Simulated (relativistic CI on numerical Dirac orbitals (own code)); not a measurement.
## Md XLVII: computed level list

These numbers are calculated, not measured: Dirac-Coulomb-Breit CI, orbitals from a KLI potential per configuration, model QED, unscaled Slater integrals (own radial code, finite nucleus).

CI space (outside the closed core [Ar] 3d10): 4s2.4p6.4d10.4f9, 4s2.4p6.4d9.4f10, 4s2.4p5.4d10.4f10, 4s2.4p6.4d10.4f7.5s2, 4s.4p6.4d10.4f10, 4p6.4d10.4f11, 4p6.4d10.4f10.5s, 4p6.4d10.4f9.5s2. Levels of other configurations are missing.

```csv
No.,Configuration,Term,J,E (cm⁻¹),%,Next component (%),jj configuration (%)
41,4s2.4p6.4d10.4f9,4I°,15/2,353207,26,21 4M°,4f5/2^4 4f7/2^5 (85)
42,4s2.4p6.4d10.4f9,2D°,3/2,353892,24,19 4P°,4f5/2^5 4f7/2^4 (82)
43,4s2.4p6.4d10.4f9,2F°,5/2,354627,34,15 4G°,4f5/2^5 4f7/2^4 (71)
44,4s2.4p6.4d10.4f9,2F°,7/2,358501,32,30 6F°,4f5/2^4 4f7/2^5 (89)
45,4s2.4p6.4d10.4f9,6H°,13/2,361177,28,20 2I°,4f5/2^4 4f7/2^5 (85)
46,4s2.4p6.4d10.4f9,6F°,3/2,362439,43,19 4P°,4f5/2^4 4f7/2^5 (67)
47,4s2.4p6.4d10.4f9,4K°,17/2,368854,42,41 4M°,4f5/2^4 4f7/2^5 (99)
48,4s2.4p6.4d10.4f9,2I°,11/2,369311,33,25 4H°,4f5/2^5 4f7/2^4 (81)
49,4s2.4p6.4d10.4f9,4M°,19/2,371020,70,13 2M°,4f5/2^4 4f7/2^5 (98)
50,4s2.4p6.4d10.4f9,4F°,5/2,371903,18,14 2D°,4f5/2^4 4f7/2^5 (70)
51,4s2.4p6.4d10.4f9,2I°,13/2,384452,40,31 4I°,4f5/2^5 4f7/2^4 (87)
52,4s2.4p6.4d10.4f9,4P°,1/2,385540,62,24 6F°,4f5/2^4 4f7/2^5 (86)
53,4s2.4p6.4d10.4f9,2P°,3/2,389943,26,25 2D°,4f5/2^5 4f7/2^4 (70)
54,4s2.4p6.4d10.4f9,6P°,7/2,392926,32,24 4F°,4f5/2^4 4f7/2^5 (86)
55,4s2.4p6.4d10.4f9,2O°,21/2,393238,41,37 4M°,4f5/2^4 4f7/2^5 (96)
56,4s2.4p6.4d10.4f9,4K°,15/2,395694,37,23 4I°,4f5/2^4 4f7/2^5 (93)
57,4s2.4p6.4d10.4f9,4G°,11/2,396881,26,22 2H°,4f5/2^4 4f7/2^5 (83)
58,4s2.4p6.4d10.4f9,2M°,19/2,397142,36,32 4L°,4f5/2^4 4f7/2^5 (99)
59,4s2.4p6.4d10.4f9,4F°,5/2,397986,23,22 6P°,4f5/2^4 4f7/2^5 (79)
60,4s2.4p6.4d10.4f9,4I°,13/2,400528,28,21 4H°,4f5/2^4 4f7/2^5 (90)
61,4s2.4p6.4d10.4f9,4I°,9/2,402974,26,21 2G°,4f5/2^4 4f7/2^5 (87)
62,4s2.4p6.4d10.4f9,2P°,1/2,403049,51,38 4D°,4f5/2^5 4f7/2^4 (78)
63,4s2.4p6.4d10.4f9,2G°,7/2,403824,34,31 4F°,4f5/2^4 4f7/2^5 (50)
64,4s2.4p6.4d10.4f9,6P°,3/2,414655,41,24 2D°,4f5/2^4 4f7/2^5 (95)
65,4s2.4p6.4d10.4f9,2L°,17/2,417172,48,33 2M°,4f5/2^4 4f7/2^5 (93)
66,4s2.4p6.4d10.4f9,2H°,9/2,417324,42,18 4G°,4f5/2^5 4f7/2^4 (71)
67,4s2.4p6.4d10.4f9,4K°,11/2,417396,27,23 2H°,4f5/2^4 4f7/2^5 (93)
68,4s2.4p6.4d10.4f9,4G°,5/2,418612,44,28 4F°,4f5/2^4 4f7/2^5 (93)
69,4s2.4p6.4d10.4f9,4F°,9/2,419697,27,24 4I°,4f5/2^4 4f7/2^5 (86)
70,4s2.4p6.4d10.4f9,4I°,11/2,424001,27,23 2H°,4f5/2^4 4f7/2^5 (90)
```

Energies count from the lowest computed level; ° marks odd parity. Filled j subshells are mostly left out of the jj labels.

The mean weight of the leading LS term, summed over parents, in these 30 levels is 36 %, and that of the leading jj configuration (from the same eigenvectors) 84 %, so jj coupling describes them better and the LS labels are nominal.

At this charge energies of transitions that change n are usually good to better than 1 %, and those within a shell (Δn = 0) to a few per cent.

LS names give the leading component of a level, which can be under half, so a name can repeat, a term be missing and a line seem to break the LS rules.

Cost: the calculation behind this took 1.1 s of wall time on one thread (processor not recorded).
